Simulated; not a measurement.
Rg, configuration [Hg] 5f14 6p5.5 6d10 7s1.5 (fractional occupations, a model configuration). Calculated with a radial shooting solver on a logarithmic mesh with Libxc functionals: Dirac Kohn-Sham, exchange-only LDA, spin-unpolarised, spherical densities, finite nucleus; open shells are shared between the two j in proportion to 2j + 1; Fermi nuclear charge, rms radius 6.05 fm (estimated from 0.836 A^(1/3) + 0.57 fm).

X-ray form factor f0, the Fourier transform of the density (f0(0) = 111):

sin(theta)/lambda (1/angstrom),f0 (electrons)
0.05,109.567
0.1,105.769
0.15,100.665
0.2,95.175
0.25,89.818
0.3,84.799
0.4,75.901
0.5,68.351
0.6,61.911
0.8,51.691
1,44.209
1.25,37.470
1.5,32.429
2,24.636

Time and hardware: the run behind this took 0.27 s of wall time on one thread (processor not recorded).
